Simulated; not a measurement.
Program: an electronic-structure code. Geometries: PBE0-D4/def2-TZVP. ΔE: electronic, gas phase. CCSD(T)/CBS adds triple-zeta CCSD(T) − MP2 to the extrapolated MP2 energy (def2 sets, frozen cores). This one scheme is used for every species. Functionals use def2-TZVPP. For Ge, Se outer-core shells are correlated without core-valence functions, which leaves a few kJ/mol of doubt a bond. Scalar relativity is left out up to krypton. Each species was taken in one conformer, which may not be the lowest.

`B[CH2][GeH2][NH2]` + H₂Se → `B[CH2][GeH2][SeH]` + NH₃  (ligand exchange at a Ge–N bond)

`B[CH2][GeH2][NH2]`:

Cartesian coordinates in Å:
```
B -0.637 -1.630 -0.782
C -0.307 -1.057 0.591
Ge 0.738 0.518 -0.049
N -0.277 2.001 0.336
H 0.102 -2.414 -1.309
H -1.584 -1.230 -1.397
H -1.127 -0.605 1.151
H 0.363 -1.629 1.232
H 2.125 0.471 0.630
H 0.937 0.528 -1.577
H 0.017 2.837 -0.149
H -0.349 2.211 1.322
```

H₂Se:

Z-matrix (Å, degrees):
```
Se
H 1 1.467
H 1 1.467 2 91.2
```

`B[CH2][GeH2][SeH]`:

Cartesian coordinates in Å:
```
B -0.672 -0.208 -1.594
C -0.181 -1.122 -0.468
Ge 0.706 0.119 0.797
Se -0.866 1.798 1.328
H -1.764 0.282 -1.550
H 0.057 0.089 -2.498
H -0.950 -1.618 0.126
H 0.620 -1.818 -0.733
H 1.960 0.745 0.164
H 1.092 -0.655 2.070
H -0.001 2.388 2.358
```

NH₃:

```xyz
4

N     0.243    0.072   -0.124
H    -0.116    0.818    0.458
H    -0.477   -0.147   -0.803
H     0.350   -0.742    0.468
```

| level | ΔE (kJ/mol) | difference from CCSD(T)/CBS |
| --- | --- | --- |
| PBE-D4 | -62.2 | -1.9 |
| r2SCAN-D4 | -59.8 | 0.5 |
| ωB97M-V | -57.5 | 2.8 |
| HF/def2-TZVPP | -57.9 | 2.4 |
| MP2/def2-TZVPP | -60.3 | 0.0 |
| SCS-MP2/def2-TZVPP | -57.0 | 3.3 |
| CCSD(T)/def2-TZVPP | -56.1 | 4.2 |
| HF/def2-QZVPP | -57.4 | 2.9 |
| MP2/def2-QZVPP | -62.5 | -2.2 |
| HF/CBS(def2) | -57.3 | 3.0 |
| CCSD(T)/CBS | -60.3 | 0 |

Largest T1 diagnostic among the species: 0.011.

The D4 term adds −4.6 kJ/mol with B3LYP and −2.5 kJ/mol with PBE0; it sums over pairs of atoms, weighted by their polarisabilities, and B3LYP, whose exchange is more repulsive, gets the larger term.

B3LYP here is the variant with VWN-RPA as its local correlation; programs differ in this.

CCSD(T)/CBS has its own doubt, a few kJ/mol and more with outer-core shells, so smaller differences from it don't rank the levels.

Wall times of runs on species here (3 to 12 atoms): PBE0-D4/def2-TZVPP single point (4 runs), 0.46 to 4 s each; B97M-V/def2-TZVPP single point (3 runs), 1.2 to 12 s each; wB97M-V/def2-TZVPP single point (4 runs), 1.8 to 15 s each; PBE0-D4/def2-TZVP vibrational analysis (3 runs), 4.5 s to 3.4 min each; PBE0-D4/def2-TZVP relaxation (4 runs), 2.4 to 69 s each; CCSD(T)/def2-TZVPP single point (4 runs), 1.4 s to 4.7 min each. They ran on 2 to 4 threads of various AMD EPYC and Arm Neoverse processors. The hosts were shared, and the program was a development build.
